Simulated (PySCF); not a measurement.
Finite-field polarisability of Mg (magnesium, neutral)

[Ne] 3s2, closed-shell 1S. Computed with PySCF 2.14 in aug-cc-pCVQZ, with no relativity, point nucleus. Frozen: 1s2. Energy changes in a uniform field (μhartree):

```tsv
axis	F (au)	HF	MP2	CCSD	CCSD(T)
x	0.0016	-104.471	-92.536	-92.757	-91.959
x	0.0032	-418.341	-370.504	-371.370	-368.172
```

**Question.** Derive α along x at CCSD(T) from the two fields.

**Answer.** With ΔE = −αF²/2 − γF⁴/24, α = −(16 ΔE(F) − ΔE(2F))/(6F²) = 71.82 bohr³.

**Question.** And the mean polarisability at each level?

**Answer.** HF 81.59, MP2 72.27, CCSD 72.44, CCSD(T) 71.82 bohr³. Reference: 71.2 ± 0.4 bohr³ (recommended; Schwerdtfeger and Nagle, table of static dipole polarizabilities (2023 update)).

The PySCF run behind this needed 53 s of wall time on 2 threads of Intel Xeon 6975P-C. The host was shared, so the time is rough. Work shared with other runs, such as the integrals, isn't counted.
